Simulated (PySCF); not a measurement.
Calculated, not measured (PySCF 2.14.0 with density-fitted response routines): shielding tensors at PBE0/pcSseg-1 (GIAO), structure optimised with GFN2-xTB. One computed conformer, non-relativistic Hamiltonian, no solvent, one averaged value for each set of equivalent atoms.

Shifts are taken against calculated references (same method and geometry level): TMS for 1H (31.72 ppm) and 13C (186.93 ppm). Shifts are as computed. Against solution values, carbons near 30 ppm lie about +3 ppm off and those near 130 ppm about +5 ppm. Of 1211 compounds with measured shifts, 218 miss one by over three times the rms of a fit or turn the order of signals round; such compounds aren't used in these exercises. OH and NH positions are gas-phase values without hydrogen bonding to other molecules.

**Question.** Order these molecules by the shift of their most shielded carbon, lowest δ first.
A. OC(F)(F)F
B. C[C@H](C#N)C=O
C. C[C@@H](OC=O)OC(=O)C(F)(F)F

**Answer.** B (15.7 ppm, methyl carbon), C (21.3 ppm, methyl carbon), A (130.1 ppm, CF3 carbon).

**Question.** How many 13C and 1H signals does each give (equivalence by symmetry and fast rotation, but not about amide C–N or C=N bonds)? `C[C@H](C#N)C=O`, `C#CC/P=P/CC(F)(F)F`, `OC(F)(F)F`, `C[C@@H](OC=O)OC(=O)C(F)(F)F`, `Cc1ccon1`

**Answer.** C[C@H](C#N)C=O: 4 C, 3 H; C#CC/P=P/CC(F)(F)F: 5 C, 3 H; OC(F)(F)F: 1 C, 1 H; C[C@@H](OC=O)OC(=O)C(F)(F)F: 5 C, 3 H; Cc1ccon1: 4 C, 3 H.

Run times: 5 timed runs behind this (PBE0/pcSseg-1 NMR shielding; inputs of 6 to 17 atoms) took 7.1 s to 2.1 min of wall time each (median 7.1 s), on one thread of Intel Xeon 6975P-C (where recorded). Some hosts were shared with other jobs.
